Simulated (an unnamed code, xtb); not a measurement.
Molecule: HgCl, charge 1, multiplicity 1. SMILES: [Cl][Hg+]

Atoms: Hg1, Cl2. Bonds: Hg1-Cl2.

Optimised bond lengths (Å) and angles (degrees) at several levels: GFN1-xTB with xtb; GFN2-xTB with xtb; B3LYP-D3(BJ)/def2-TZVP with the unnamed code; wB97X-V/def2-TZVP with the unnamed code; MP2/def2-TZVP with the unnamed code.

```csv
coordinate,GFN1-xTB,GFN2-xTB,B3LYP-D3(BJ)/def2-TZVP,wB97X-V/def2-TZVP,MP2/def2-TZVP
Hg1-Cl2,2.278,2.209,2.271,(withheld),2.226
```

Some entries are withheld; supply them.


- Hg1-Cl2, wB97X-V/def2-TZVP: 2.233
